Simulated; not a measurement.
Several starts with the same atoms were relaxed. Stibine, drawn as [SbH3]. Multiplicity 1 throughout.

Atoms are numbered as in this geometry, which each start damages in one way:

```xyz
4

Sb     0.0073    -0.0109     0.7451
H     -0.8878    -1.0533    -0.2462
H     -0.4770     1.2695    -0.2369
H      1.3575    -0.2053    -0.2620
```
Charge 0, spin multiplicity 1.

Method: PBE-D3(BJ)/def2-TZVP with def2 ECPs, restricted.

```tsv
	start	first stationary point	final structure	point group	ΔE (kcal/mol)
A	all coordinates scaled by 0.88	minimum	same bonds	C3v	0.0
B	all coordinates scaled by 1.25	minimum	same bonds	C3v	0.0
C	bond Sb1-H4 stretched by 1.4 A	minimum	same bonds	C3v	0.0
D	bond Sb1-H2 stretched by 1.4 A	minimum	same bonds	C3v	0.0
```

ΔE is the electronic energy of the final structure above the lowest one found. Bonds are judged by distance (1.2 times the sum of covalent radii, 1.32 for bridging hydrogen, 1.5 where pieces are held stiffly; atoms across a flat four-ring of two O, N, S or halogen bridges, and doubly bridged s-block atoms, are not joined). An optimiser finds the nearest stationary point, so a lower structure may exist.
